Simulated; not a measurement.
All-electron atom: Fr51+ in [Kr] (the NIST ground configuration).

Method: scalar-relativistic Kohn-Sham, PBEsol, spin-polarised, spherical densities, finite nucleus; Fermi nuclear charge, rms radius 5.6951 fm; computed with a radial shooting solver on a logarithmic mesh with Libxc functionals.

Energy parts (Ry):
total: -44656.4458
kinetic: 51922.8006
electron-nucleus: -104449.1443
Hartree: 8495.4326
exchange-correlation: -625.5347

Orbitals (lengths in bohr, moments of r in powers of bohr; <r^-3> diverges for s and p1/2):
orbital  occ.  eigenvalue (Ry)      <r^2>      <r>  <r^-3>       <r^4>
1s          2        -7642.894  0.0003058  0.01481       -   2.627e-07
2s          2        -1560.748   0.004593  0.06218       -  0.00003674
2p          6        -1350.995   0.003995  0.05713   37640  0.00003172
3s          2        -526.9309    0.02870   0.1584       -    0.001229
3p          6        -467.3476    0.02989   0.1607    9256    0.001381
3d         10        -412.9967    0.02450   0.1451    1083    0.001025
4s          2        -248.6805     0.1131   0.3171       -     0.01772
4p          6        -226.5432     0.1228   0.3293    3128     0.02113

The highest occupied level is 4p at -3082.3 eV. Summed over all electrons, <r^2> = 1.478 bohr^2, which gives a Langevin (diamagnetic) susceptibility term of -1.17 x 10^-6 cm^3/mol.

Cost: the run behind this took 0.18 s of wall time on one thread (processor not recorded).
